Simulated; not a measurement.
The multiplicity was assumed; other spin states weren't computed.

B3LYP has the VWN-RPA correlation part, as in Gaussian. 

Cartesian coordinates (Å):
```xyz
35

Co     0.0976    -0.0105     0.0217
O     -1.1972     1.2731     0.2844
C     -1.0746     2.4786     0.7387
C     -2.2428     3.2802     0.8905
C     -2.1664     4.5749     1.3700
C     -0.9261     5.1514     1.7314
C      0.2259     4.4003     1.6032
C      0.1868     3.0678     1.1128
C      1.3933     2.3236     1.0070
N      1.4776     1.0864     0.5801
C      2.7887     0.4527     0.4600
C      2.5719    -1.0251     0.7266
N      1.3327    -1.3865     0.0420
C      1.1871    -2.5991    -0.4359
C      0.0123    -3.0890    -1.0688
C     -0.0167    -4.4226    -1.5571
C     -1.1352    -4.9313    -2.1878
C     -2.2690    -4.1014    -2.3517
C     -2.2762    -2.7978    -1.8905
C     -1.1430    -2.2418    -1.2293
O     -1.1985    -1.0174    -0.8144
H     -3.1957     2.8263     0.6070
H     -3.0833     5.1650     1.4687
H     -0.8828     6.1766     2.1074
H      1.1972     4.8251     1.8797
H      2.3258     2.8278     1.3093
H      3.5224     0.8965     1.1554
H      3.1620     0.5941    -0.5714
H      2.4437    -1.1926     1.8122
H      3.4230    -1.6381     0.3819
H      2.0381    -3.2937    -0.3436
H      0.8740    -5.0461    -1.4215
H     -1.1463    -5.9599    -2.5568
H     -3.1591    -4.4985    -2.8503
H     -3.1475    -2.1491    -2.0107
```
Charge 0, spin multiplicity 2.

Problem. What dipole moment, charge on the central atom (Mulliken), total energy and highest occupied spin orbital does the program with B3LYP-D3(BJ)/def2-SVP // r2SCAN-D4/def2-SVP give?

Solution. 
```yaml
dipole_moment: 5.54 D
charge on the central atom (Mulliken): 0.60 e
total_energy: -2260.2674 Ha
highest_occupied_spin_orbital: -5.33 eV
```
